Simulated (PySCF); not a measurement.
## Spin states of InAt

Unrestricted PBE0; PySCF, scalar-relativistic core potentials, basis sets In def2-SVPD with ECP28, At def2-SVPD with ECP60. Outer shells of the fragments: In 4d10 5s2 5p1; At 5d10 6s2 6p5.

Followed along the bond (rough minima from three points):

```json
{"2Ms+1": "1", "unpaired": "none", "⟨S²⟩ at the start": "0.00", "R at minimum (Å)": "2.89", "Te (eV)": "0.00"}
{"2Ms+1": "3", "unpaired": "σ ↑, π ↑", "⟨S²⟩ at the start": "2.01", "R at minimum (Å)": "2.88", "Te (eV)": "2.94"}
```

Solutions found at the starting distance of 2.815 Å, counted from the lowest of them; the search is not exhaustive and high or unbound solutions are not listed, so other states can lie among these:

| 2Ms+1 | unpaired | term | E (eV) | ⟨S²⟩ | ⟨Lz²⟩ | μ (D) |
| --- | --- | --- | --- | --- | --- | --- |
| 1 | none | ¹Σ⁺ | 0.00 | 0.00 | 0.00 | -3.10 |
| 3 | σ ↑, π ↑ | ³Π | 2.94 | 2.01 | 1.00 | -0.86 |
| 1 | σ ↓, π ↑ | mixed | 3.27 | 1.01 | 1.00 | -0.42 |
| 3 | π ↑↑ | mixed | 3.95 | 2.01 | 2.01 | 2.93 |
| 3 | π ↑↑ | mixed | 4.10 | 2.01 | 2.01 | 3.03 |
| 3 | σ ↑↑ | ³Σ⁺ | 4.39 | 2.00 | 0.00 | -0.86 |
| 3 | σ ↑, π ↑ | ³Π | 5.31 | 2.00 | 1.01 | 0.55 |

A term symbol is given only where ⟨S²⟩ and ⟨Lz²⟩ are close to those of a pure state; real π, δ and φ orbitals otherwise mix terms. A positive dipole means In(−)At(+).

These are scalar-relativistic numbers at best; spin–orbit coupling would shift them, the dissociation energy most. Counting both spins, an empty level lies below a filled one in some of these solutions, because spin and occupation are held.

The PySCF run behind this (2 atoms in its input) took 16 s (wall time) on one thread of Arm Neoverse N1. The host was shared with other jobs.
